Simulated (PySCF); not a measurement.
Isomers of C5H10OSi, one conformer each; single-point electronic energies without zero-point terms and without any empirical dispersion term.

Computed with PySCF at PBE0/pcSseg-1, non-relativistic, each on one gas-phase PBE0-D3(BJ)/def2-SVP geometry that isn't relaxed in the solvent. The solvent is an IEF-PCM continuum (cavity from Bondi-type radii × 1.2). Specific hydrogen bonds and non-electrostatic terms are outside this model.

```json
{"isomer": "`CC#C[Si@@H](O)CC`", "relative energy, gas (kcal/mol)": "0.0", "dipole (D)": "2.29"}
{"isomer": "`C=C/C=C\\O[SiH2]C`", "relative energy, gas (kcal/mol)": "6.1", "dipole (D)": "1.87"}
{"isomer": "`C(O[SiH3])[C@]12C[C@H]1C2`", "relative energy, gas (kcal/mol)": "41.2", "dipole (D)": "1.57"}
{"isomer": "`CO/C=C/[C@@H]1C[SiH2]1`", "relative energy, gas (kcal/mol)": "53.5", "dipole (D)": "1.12"}
```

Task: How do the relative energies look in tetrahydrofuran (ε = 7.426)?

Result: 
```json
{"isomer": "`CC#C[Si@@H](O)CC`", "relative energy, solvent (kcal/mol)": "0.0", "E(solvent) − E(gas) (kcal/mol)": "-5.0", "dipole in solvent (D)": "2.77"}
{"isomer": "`C=C/C=C\\O[SiH2]C`", "relative energy, solvent (kcal/mol)": "7.8", "E(solvent) − E(gas) (kcal/mol)": "-3.2", "dipole in solvent (D)": "2.26"}
{"isomer": "`C(O[SiH3])[C@]12C[C@H]1C2`", "relative energy, solvent (kcal/mol)": "43.3", "E(solvent) − E(gas) (kcal/mol)": "-2.9", "dipole in solvent (D)": "2.07"}
{"isomer": "`CO/C=C/[C@@H]1C[SiH2]1`", "relative energy, solvent (kcal/mol)": "55.7", "E(solvent) − E(gas) (kcal/mol)": "-2.9", "dipole in solvent (D)": "1.38"}
```

The order is unchanged. Conformers: `[CH3:1][C:2]#[C:3][Si@@H:4]([OH:5])[CH2:6][CH3:7]` with C3–Si4–O5–H -45°, C3–Si4–C6–C7 -59°; `[CH2:1]=[CH:2]/[CH:3]=[CH:4]\[O:5][SiH2:6][CH3:7]` with C1–C2–C3–C4 180°, C3–C4–O5–Si6 179°, C4–O5–Si6–C7 -179°; `[SiH3:1][O:2][CH2:3][C@:4]12[CH2:5][C@H:6]1[CH2:7]2` with Si1–O2–C3–C4 178°, O2–C3–C4–C5 -94°; `[CH3:1][O:2]/[CH:3]=[CH:4]/[C@@H:5]1[CH2:6][SiH2:7]1` with C1–O2–C3–C4 1°, C3–C4–C5–C6 -9°. `CC#C[Si@@H](O)CC` gains most from the continuum, and it has the largest gas-phase dipole. The gains span 2.1 kcal/mol, the gas-phase energies 53.5 kcal/mol.

Time and hardware: 8 timed runs behind this (PBE0/pcSseg-1 NMR shielding; inputs of 17 atoms) took 21 to 45 s of wall time each (median 35 s), on one thread of Arm Neoverse N1 or Arm Neoverse V2. The hosts were shared with other jobs.
